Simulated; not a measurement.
GaCp* (C10H15Ga). Charge 0, multiplicity 1. Geometry PBE-D4/def2-SVP, basis def2-TZVP.

```
run  HOMO (eV)  LUMO (eV)
  A      -6.00      -0.05
  B      -5.59      -0.28
  C      -5.23      -0.53
  D      -6.76       0.64
  E      -5.06      -0.75
```

The runs used BHLYP, PBE, PBE0, r2SCAN, r2SCANh. Estimate which is which.

A PBE0 (25 % exact exchange); B r2SCANh (10 % exact exchange); C r2SCAN (0 % exact exchange); D BHLYP (50 % exact exchange); E PBE (0 % exact exchange). Exact exchange lowers occupied and raises empty levels; among semilocal functionals meta-GGAs tend to open the gap a little, and such runs are hard to tell apart. The gap grows from 4.31 eV (PBE) to 7.39 eV (BHLYP).

Timing: 5 timed runs behind this (inputs of 26 atoms) needed 12 to 41 s of wall time each (median 24 s), on 4 threads of Arm Neoverse V2. The hosts were shared, so the times are rough. The program was a development build.
